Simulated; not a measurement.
Reactions of C2H10BNSi (`CNB[SiH2]C`).

Program: an electronic-structure code. Geometries: PBE0-D4/def2-TZVP. ΔE: electronic, gas phase. CCSD(T)/CBS is the MP2 limit (def2-TZVPP, def2-QZVPP) plus CCSD(T) − MP2 in def2-TZVPP, frozen cores. This one scheme is used for every species. DFT in def2-TZVPP. B3LYP here is the variant with VWN-RPA as its local correlation; programs differ in this. Triplets are unrestricted, without spin–orbit coupling. For Ga, Ge outer-core shells are correlated without core-valence functions, which leaves a few kJ/mol of doubt a bond. Scalar relativity is left out up to krypton. Each species was taken in one conformer, which may not be the lowest.

```json
{"reaction": "`CNB[SiH2]C` → `CNB(C)[SiH3]`", "CCSD(T)/CBS(def2) (kJ/mol)": "-1"}
{"reaction": "`CNB[SiH2]C` → `CBN(C)[SiH3]`", "CCSD(T)/CBS(def2) (kJ/mol)": "-53"}
{"reaction": "`CNB[SiH2]C` + `CO[SiH](Cl)Cl` → `C[SiH2]BCl` + `CN[SiH](Cl)OC`", "CCSD(T)/CBS(def2) (kJ/mol)": "?"}
{"reaction": "`CNB[SiH2]C` + H₂O → `CNB[SiH2]O` + CH₄", "CCSD(T)/CBS(def2) (kJ/mol)": "?"}
{"reaction": "`CNB[SiH2]C` → `C[SiH2]BN` + `[CH2]` (triplet)", "CCSD(T)/CBS(def2) (kJ/mol)": "408"}
{"reaction": "`CNB[SiH2]C` + `[NH2][AlH2]` → `C[SiH2]B[NH][AlH2]` + CH₃NH₂", "CCSD(T)/CBS(def2) (kJ/mol)": "43"}
{"reaction": "`CNB[SiH2]C` + `N=[C](O)[GeH3]` → `CO[C](=N)[GeH3]` + `CNB[SiH3]`", "CCSD(T)/CBS(def2) (kJ/mol)": "79"}
{"reaction": "`CNB[SiH2]C` + `OB(O)O` → `C[SiH2]OB(O)O` + `BNC`", "CCSD(T)/CBS(def2) (kJ/mol)": "-117"}
{"reaction": "`CNB[SiH2]C` + `[BH2][GaH][SiH3]` → `[BH2][GaH][SiH2]C` + `CNB[SiH3]`", "CCSD(T)/CBS(def2) (kJ/mol)": "0"}
{"reaction": "`CNB[SiH2]C` + `OC(F)F` → `C[SiH2]OC(F)F` + `BNC`", "CCSD(T)/CBS(def2) (kJ/mol)": "?"}
```

**Question.** Fill in the missing values. (An estimate is asked.)

**Answer.** Computed: `CNB[SiH2]C` + `CO[SiH](Cl)Cl` → `C[SiH2]BCl` + `CN[SiH](Cl)OC`: +95.8 kJ/mol; `CNB[SiH2]C` + H₂O → `CNB[SiH2]O` + CH₄: -85.9 kJ/mol; `CNB[SiH2]C` + `OC(F)F` → `C[SiH2]OC(F)F` + `BNC`: -105.0 kJ/mol.

Largest T1 diagnostic: 0.014, for `[BH2][GaH][SiH3]`.

Wall-clock times of runs on species here (3 to 15 atoms): PBE0-D4/def2-TZVPP single point (24 runs), 0.2 to 4.9 s each on 2 to 4 threads, plus one NVIDIA H100 GPU for 2 of the runs; PBE0-D4/def2-TZVP vibrational analysis (18 runs), 0.8 s to 4.8 min each on 2 to 4 threads. They ran on various AMD EPYC, Arm Neoverse and Intel Xeon processors (where recorded). Some hosts and some GPUs were shared, so the times are rough. The program was a development build.
